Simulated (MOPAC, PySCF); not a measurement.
Ligand exchange on a metal centre used in film growth or etching (Zr OCH3-H). Gas-phase values, no solvent. One relaxed conformer stands for each flexible species; it need not be the lowest.

Quantity: redistribution energy (mixed species minus the weighted end members), in kJ/mol. Semi-empirical values (MOPAC) are differences of heats of formation.

Level 1: B3LYP/6-311+G** (LANL2DZ on Zr) // BP86-D3(BJ)/def2-SVP (PySCF)
Level 2: PBE/6-31G* (LANL2DZ on Zr) // BP86-D3(BJ)/def2-SVP (PySCF)
Level 3: SVWN5/6-31G* (LANL2DZ on Zr) // BP86-D3(BJ)/def2-SVP (PySCF)
Level 4: PM6 // BP86-D3(BJ)/def2-SVP (MOPAC)

```tsv
species	level 1	level 2	level 3	level 4
2 of 4 OCH3 replaced by H: [Zr(OCH3)2(H)2]	[?]	-51.3	-57.2	-56.2
3 of 4 OCH3 replaced by H: [Zr(OCH3)(H)3]	-22.45	-37.29	-43.4	-45.6
1 of 4 OCH3 replaced by H: [Zr(OCH3)3(H)]	[?]	-42.6	[?]	-47.9
```

Task: Complete the blanks.

Result: 
- 2 of 4 OCH3 replaced by H: [Zr(OCH3)2(H)2], level 1: -33.80
- 1 of 4 OCH3 replaced by H: [Zr(OCH3)3(H)], level 1: -29.32
- 1 of 4 OCH3 replaced by H: [Zr(OCH3)3(H)], level 3: -46.9
